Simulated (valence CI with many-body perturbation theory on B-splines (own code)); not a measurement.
Og⁸⁶⁺: electric-dipole lines

Computed by relativistic CI+MBPT: four valence electrons over a frozen Dirac-Fock core [Ar] 3d10, radial functions for each j: 11 s, 11 p, 9 d, 7 f, 5 g, 2 h, 1 i, with the one-electron correlation potential Σ1, the two-electron term Σ2, the three-electron term Σ3, Breit, model QED; selected CI, second order for the rest (own B-spline code, finite nucleus).

No measured spectrum was set against this ion. As an estimate, large intervals hold to a few tenths of a per cent, small ones and those within an open d or f shell to about a per cent. The list stops below the first excitations out of the core. The start configuration was taken from a lighter ion of the sequence.

Lines 101 to 150 of 283 in falling wavelength, among levels below 3475.3 eV, chosen from the strongest by gf and those to the six lowest levels. Wavelengths and rates use the calculated energies. Electric multipoles are in the length gauge, E1 and E2 with the static RPA response of the core. Weak lines are less certain than strong ones. Lines between different terms over intervals too small for the method are left out, as are lines whose strength nearly cancels. The highest levels of a list are the least certain.

Levels are named by their leading jj configuration (3d3/2^4 stands for four electrons in 3d with j = 3/2), which in mixed levels can hold well under half, so a name can repeat and another be missing. Letters in brackets count levels of one name in rising energy.

```tsv
λ vac (nm)	Upper	Lower	A (s⁻¹)	S (a.u.) with core polarisation	S without
2.266	(4s^2 4p1/2 4f5/2) J=2	(4s^2 4p1/2 4d3/2) J=1	1.68e+12	4.83e-02	5.00e-02
2.259	(4s^2 4p3/2 4d5/2) J=2	(4s^2 4p3/2^2) J=2	2.12e+12	6.04e-02	6.26e-02
2.246	(4s^2 4p1/2 4d5/2) J=2	(4s^2 4p1/2 4p3/2) J=2	3.88e+11	1.08e-02	1.13e-02
2.244	(4s 4p1/2 4p3/2 4d5/2) J=3 [b]	(4s 4p1/2 4p3/2^2) J=3	2.04e+12	7.98e-02	8.27e-02
2.244	(4s 4p1/2 4p3/2 4d5/2) J=2 [a]	(4s 4p1/2 4p3/2^2) J=2 [a]	2.05e+12	5.72e-02	5.93e-02
2.240	(4s 4p1/2 4p3/2 4d5/2) J=1 [c]	(4s 4p1/2 4p3/2^2) J=1 [b]	8.81e+11	1.47e-02	1.52e-02
2.240	(4s 4p1/2 4p3/2 4d5/2) J=0	(4s 4p1/2 4p3/2^2) J=1 [b]	3.07e+12	1.70e-02	1.77e-02
2.235	(4s^2 4p1/2 4d5/2) J=3	(4s^2 4p1/2 4p3/2) J=2	2.92e+12	1.13e-01	1.17e-01
2.231	(4s 4p1/2 4p3/2 4d5/2) J=2 [c]	(4s 4p1/2 4p3/2^2) J=1 [b]	8.20e+11	2.25e-02	2.33e-02
2.227	(4s 4p1/2^2 4d5/2) J=3	(4s 4p1/2^2 4p3/2) J=2	2.80e+12	1.07e-01	1.11e-01
2.226	(4s 4p1/2 4p3/2 4d5/2) J=1 [c]	(4s 4p1/2 4p3/2^2) J=1 [a]	2.42e+12	3.95e-02	4.10e-02
2.225	(4s 4p1/2 4p3/2 4d5/2) J=0	(4s 4p1/2 4p3/2^2) J=1 [a]	8.05e+11	4.38e-03	4.55e-03
2.225	(4s 4p1/2 4p3/2 4d5/2) J=4 [b]	(4s 4p1/2 4p3/2^2) J=3	1.53e+12	7.49e-02	7.76e-02
2.219	(4s^2 4p3/2 4d5/2) J=1	(4s^2 4p3/2^2) J=0	3.24e+12	5.24e-02	5.44e-02
2.219	(4s^2 4p1/2 4d5/2) J=2	(4s^2 4p1/2 4p3/2) J=1	3.00e+12	8.10e-02	8.39e-02
2.218	(4s 4p1/2 4p3/2 4d5/2) J=2 [c]	(4s 4p1/2 4p3/2^2) J=2 [b]	5.50e+11	1.48e-02	1.54e-02
2.216	(4s 4p1/2 4p3/2 4d5/2) J=2 [c]	(4s 4p1/2 4p3/2^2) J=1 [a]	1.67e+12	4.49e-02	4.66e-02
2.216	(4s 4p1/2 4p3/2 4d5/2) J=2 [b]	(4s 4p1/2 4p3/2^2) J=3	5.75e+11	1.54e-02	1.60e-02
2.213	(4s 4p1/2 4p3/2 4d5/2) J=2 [d]	(4s 4p1/2 4p3/2^2) J=1 [b]	3.01e+12	8.04e-02	8.34e-02
2.211	(4s 4p1/2 4p3/2 4d5/2) J=3 [d]	(4s 4p1/2 4p3/2^2) J=2 [b]	4.69e+12	1.75e-01	1.82e-01
2.207	(4s 4p1/2 4p3/2 4d5/2) J=1 [b]	(4s 4p1/2 4p3/2^2) J=0	1.80e+12	2.87e-02	2.98e-02
2.204	(4s 4p1/2^2 4f5/2) J=2	(4s 4p1/2^2 4d3/2) J=2	2.74e+11	7.23e-03	7.50e-03
2.202	(4s 4p1/2 4p3/2 4d5/2) J=3 [a]	(4s 4p1/2 4p3/2^2) J=2 [a]	3.62e+12	1.33e-01	1.38e-01
2.200	(4s 4p1/2 4p3/2 4d5/2) J=2 [d]	(4s 4p1/2 4p3/2^2) J=2 [b]	5.33e+11	1.40e-02	1.46e-02
2.199	(4s 4p1/2 4p3/2 4d5/2) J=2 [d]	(4s 4p1/2 4p3/2^2) J=1 [a]	1.82e+12	4.78e-02	4.96e-02
2.189	(4s 4p1/2^2 4f5/2) J=3	(4s 4p1/2^2 4d3/2) J=2	2.06e+12	7.46e-02	7.73e-02
2.180	(4s^2 4p3/2 4d5/2) J=3	(4s^2 4p3/2^2) J=2	5.66e+12	2.03e-01	2.10e-01
2.180	(4s 4p1/2 4p3/2 4d5/2) J=4 [c]	(4s 4p1/2 4p3/2^2) J=3	3.28e+12	1.51e-01	1.56e-01
2.174	(4s^2 4p1/2 4f5/2) J=3	(4s^2 4p1/2 4d3/2) J=2	2.13e+12	7.55e-02	7.83e-02
2.171	(4s 4p1/2 4p3/2 4d5/2) J=3 [b]	(4s 4p1/2 4p3/2^2) J=2 [a]	6.91e+11	2.44e-02	2.54e-02
2.171	(4s 4p1/2^2 4f5/2) J=2	(4s 4p1/2^2 4d3/2) J=1	2.10e+12	5.30e-02	5.50e-02
2.168	(4s 4p1/2^2 4d5/2) J=2	(4s 4p1/2^2 4p3/2) J=2	3.83e+11	9.63e-03	9.99e-03
2.161	(4s 4p1/2 4p3/2 4d5/2) J=1 [a]	(4s 4p1/2 4p3/2^2) J=2 [a]	3.91e+11	5.84e-03	6.06e-03
2.153	(4s^2 4p3/2 4d5/2) J=1	(4s^2 4p3/2^2) J=2	3.49e+11	5.15e-03	5.34e-03
2.127	(4s 4p1/2 4p3/2 4d5/2) J=3 [c]	(4s 4p1/2 4p3/2^2) J=2 [a]	9.97e+11	3.32e-02	3.44e-02
2.122	(4s^2 4p1/2 4f5/2) J=2	(4s^2 4p1/2 4d3/2) J=2	2.84e+11	6.70e-03	6.95e-03
2.113	(4s 4p1/2 4p3/2 4d5/2) J=3 [d]	(4s 4p1/2 4p3/2^2) J=3	2.55e+11	8.32e-03	8.64e-03
1.906	(4s^2 4p1/2 4f7/2) J=3	(4s^2 4p1/2 4d3/2) J=2	2.77e+07	6.62e-07	6.86e-07
1.892	(4s^2 4p1/2 4f5/2) J=2	(4s 4p1/2^2 4p3/2) J=1	8.19e+10	1.37e-03	1.42e-03
1.860	(4s^2 4p1/2 4f5/2) J=3	(4s 4p1/2^2 4p3/2) J=2	7.71e+08	1.71e-05	1.78e-05
1.821	(4s^2 4p1/2 4f5/2) J=2	(4s 4p1/2^2 4p3/2) J=2	4.64e+06	6.92e-08	6.81e-08
1.660	(4s^2 4p1/2 4f7/2) J=3	(4s 4p1/2^2 4p3/2) J=2	5.65e+09	8.92e-05	9.23e-05
1.232	(4s^2 4p3/2^2) J=2	(4s^2 4p1/2 4d3/2) J=2	3.62e+09	1.67e-05	1.75e-05
1.151	(4s^2 4p3/2^2) J=2	(4s 4p1/2^2 4p3/2) J=1	2.78e+10	1.05e-04	1.09e-04
1.133	(4s^2 4p3/2^2) J=0	(4s 4p1/2^2 4p3/2) J=1	2.89e+10	2.07e-05	2.16e-05
1.125	(4s^2 4p3/2^2) J=2	(4s 4p1/2^2 4p3/2) J=2	1.34e+10	4.70e-05	4.88e-05
1.119	(4s 4p1/2^2 4f5/2) J=2	(4s^2 4p1/2 4p3/2) J=2	8.41e+09	2.91e-05	3.04e-05
1.115	(4s 4p1/2^2 4f5/2) J=3	(4s^2 4p1/2 4p3/2) J=2	5.97e+08	2.86e-06	2.98e-06
1.112	(4s 4p1/2^2 4f5/2) J=2	(4s^2 4p1/2 4p3/2) J=1	1.11e+09	3.78e-06	3.95e-06
1.040	(4s 4p1/2^2 4f7/2) J=3	(4s^2 4p1/2 4p3/2) J=2	1.40e+09	5.45e-06	5.65e-06
```

Cost: the calculation behind this took 3.7 min of wall time on one thread of Arm Neoverse V2. The host was shared with other jobs.
